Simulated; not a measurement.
Total energies of Zr(SMe)F3 (CH₃F₃SZr) from the program at PBE0-D4/def2-TZVP, gas phase (1 Eh = 27.2114 eV = 2625.5 kJ/mol). The reference geometry is relaxed at PBE-D4/def2-SVP.

Cartesian coordinates in Å:
```
Zr -1.024 1.099 0.077
S -0.653 -1.159 0.885
C 0.972 -1.215 0.002
H 0.934 -1.993 -0.783
H 1.765 -1.454 0.734
H 1.255 -0.254 -0.485
F 0.438 2.191 0.657
F -2.695 1.726 0.750
F -0.993 1.061 -1.837
```

```
                 state   geometry  energy (Eh)
      charge 0 singlet  reference   -784.67470
      charge 1 doublet  reference   -784.31626
free Zr atom (triplet)          –    -46.88229
 free S atom (triplet)          –   -397.97371
 free C atom (triplet)          –    -37.80537
 free H atom (doublet)          –     -0.50104
 free F atom (doublet)          –    -99.67617
```

In the def2 sets Zr takes a core potential; there is no spin–orbit coupling.

(1) Work out the vertical ionisation energy to the doublet.

(2) What is the binding energy per atom against free atoms?

(1) E(charge 1 doublet) − E(charge 0 singlet) = -784.31626 − (-784.67470) = 0.35844 Eh = 9.75 eV. For comparison, −ε of the highest occupied level is 7.67 eV at this level, 2.08 eV less.

(2) Atoms: 1 × (-46.88229) + 1 × (-397.97371) + 1 × (-37.80537) + 3 × (-0.50104) + 3 × (-99.67617) = -783.19300 Eh. Binding: -783.19300 − (-784.67470) = 1.48170 Eh = 40.32 eV, or 4.48 eV for each of 9 atoms (no zero-point energy, no counterpoise term).

Run times: of two timed runs behind this (PBE0-D4/def2-TZVP single point; inputs of 9 atoms), the shorter needed 3.8 s of wall time and the longer 8.5 s, on 4 threads of Arm Neoverse V1. Launch command: `dft run in.yaml --threads 4 --pin off --events-out ev --progress --plain --max-ram 8704MiB`. The hosts were shared, and the program was a development build.
